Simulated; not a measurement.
## C4H7BO: where a starting geometry ends

The starting geometry of this gas-phase singlet was optimised with GFN2-xTB; its bonds are those of `B/C(C=C)=C/O`.

```yaml
atoms:
  - { symbol: C, position_ang: [0.5059, 0.2522, 0.5777] }
  - { symbol: C, position_ang: [0.9255, 1.4809, -0.1011] }
  - { symbol: C, position_ang: [2.0933, 1.6685, -0.7014] }
  - { symbol: C, position_ang: [-0.8156, 0.1104, 0.8488] }
  - { symbol: B, position_ang: [1.4624, -0.8556, 1.0438] }
  - { symbol: O, position_ang: [-1.7510, 1.0321, 0.5249] }
  - { symbol: H, position_ang: [1.0153, -1.8231, 1.5298] }
  - { symbol: H, position_ang: [2.6211, -0.7463, 0.9528] }
  - { symbol: H, position_ang: [0.1872, 2.2737, -0.1142] }
  - { symbol: H, position_ang: [2.8490, 0.9028, -0.7326] }
  - { symbol: H, position_ang: [2.3332, 2.5989, -1.1882] }
  - { symbol: H, position_ang: [-1.1756, -0.7804, 1.3512] }
  - { symbol: H, position_ang: [-2.6273, 0.7575, 0.8119] }
```

Question: Where would you expect an optimisation with PBE-D3(BJ)/def2-SVP to take it?

Answer: It keeps its bonds, and is `B/C(C=C)=C/O`.

The energy falls by 0.16 eV over 11 steps:

```csv
step,E − E(last) (eV)
1,0.165
2,0.025
3,0.010
4,0.009
5,0.003
7,0.001
8,0.000
9,0.000
10,0.000
11,0.000
```

Final geometry (Å):

```xyz
13

C     0.4978    0.2671    0.5331
C     0.9130    1.4658   -0.2172
C     2.1674    1.7421   -0.6354
C    -0.8255    0.1173    0.8954
B     1.4066   -0.8818    0.9760
O    -1.7768    1.0217    0.5961
H     0.9202   -1.8155    1.5941
H     2.5996   -0.9067    0.7367
H     0.1144    2.1922   -0.4496
H     3.0084    1.0599   -0.4360
H     2.3858    2.6658   -1.1925
H    -1.1522   -0.7757    1.4584
H    -2.6353    0.7196    0.9444
```

No frequencies were run, so the end isn't proven a minimum. Run with an electronic-structure code, 59 s on 2 threads of Intel(R) Xeon(R) Processor @ 2.50GHz (Skylake/Cascade Lake), with other jobs on the host.
